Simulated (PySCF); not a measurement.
Cl4V, doublet, at a GFN2-xTB geometry (such geometries of metal compounds can be far from the true shape); TPSS/3-21G in PySCF.

A correct input:

The PySCF input:
```python
from pyscf import gto, scf, dft

mol = gto.Mole()
mol.atom = '''
    V     0.00000000    0.00000000    0.00000000
    Cl    1.68640898   -0.39049992   -1.07430154
    Cl    0.63181644    0.30687967    1.91238648
    Cl   -0.90946576    1.55036739   -0.95907361
    Cl   -1.40875965   -1.46674714    0.12098867
'''
mol.basis = '3-21g'
mol.spin = 1
mol.verbose = 3
mol.build()

mf = dft.UKS(mol)
mf.xc = 'tpss'
mf.kernel()
```

It converges to -2771.63140 Eh.

Edit:
```diff
 mol.spin = 1
+mol.max_memory = 4
 mol.build()
```

Q: What does the program do after this edit?

A: max_memory was typed in GB, but PySCF reads MB. The program accepts it and gives the same energy as the correct input, -2771.63140 Eh, so here the slip does no harm.

Edit:
```diff
 mol.basis = '3-21g'
-mol.spin = 1
+mol.spin = 2
 mol.build()
```

Q: Predict the outcome of the edited job.

A: spin was given the multiplicity 2S+1, but PySCF reads 2S. The run stops with an error: `RuntimeError: Electron number 91 and spin 2 are not consistent`.

Edit:
```diff
-    Cl    1.68640898   -0.39049992   -1.07430154
-    Cl    0.63181644    0.30687967    1.91238648
-    Cl   -0.90946576    1.55036739   -0.95907361
-    Cl   -1.40875965   -1.46674714    0.12098867
+Cl    3.18685111   -0.73793790   -2.03013569
+Cl    1.19396003    0.57991853    3.61388669
+Cl   -1.71864121    2.92976976   -1.81238646
+Cl   -2.66216991   -2.77175039    0.22863545
 '''
```

Q: What happens when this is run?

A: Coordinates in bohr were typed where the program reads ångström. The run doesn't converge: `SCF not converged.`.
